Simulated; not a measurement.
`CCB1C[Te]1` + `O=C(O)c1ccccc1` → `CCc1cccc(C(=O)O)c1` + `B1C[Te]1`  (formal exchange of groups at a C–B bond)

Gas-phase electronic energies from the program, PBE0-D4/def2-TZVP geometries. CCSD(T)/CBS adds triple-zeta CCSD(T) − MP2 to the extrapolated MP2 energy (def2 sets, frozen cores). Functionals use def2-TZVPP. Elements past krypton have def2 core potentials. For Te outer-core shells are correlated without core-valence functions, which leaves a few kJ/mol of doubt a bond. Each species was taken in one conformer, which may not be the lowest.

```csv
level,ΔE (kJ/mol)
revPBE-D4,33.5
B2PLYP,36.6
RPA@PBE/def2-TZVPP,28.3
HF/def2-SVP,39.6
```

Question: What does CCSD(T)/CBS give? (An estimate is asked.)

Answer: Computed: +34.2 kJ/mol. The listed levels differ from it by -0.7, 2.4, -5.9, 5.4 kJ/mol.

Largest T1 diagnostic among the species: 0.018.

The D4 term adds −3.4 kJ/mol with B3LYP and −2.2 kJ/mol with PBE0; it sums over pairs of atoms, weighted by their polarisabilities, and B3LYP, whose exchange is more repulsive, gets the larger term. In def2-TZVPP, CCSD(T) changes the Hartree–Fock value by −8.6 kJ/mol (the triples alone add −2.2 kJ/mol) and MP2 changes it by −9.7 kJ/mol.

CCSD(T)/CBS has its own doubt, a few kJ/mol and more with outer-core shells, so smaller differences from it don't rank the levels.

B3LYP here is the variant with VWN-RPA as its local correlation; programs differ in this.

Wall times of runs on species here (6 to 21 atoms): revPBE-D4/def2-TZVPP single point (4 runs), 1.8 to 8 s each on 2 to 4 threads, plus one NVIDIA H100 GPU for 2 of the runs; PBE0-D4/def2-TZVP vibrational analysis (3 runs), 67 s to 4.2 min each on 2 to 4 threads, plus one NVIDIA H100 GPU for one of the runs. They ran on various AMD EPYC and Arm Neoverse processors. The hosts and some GPUs were shared, so the times are rough. The program was a development build.
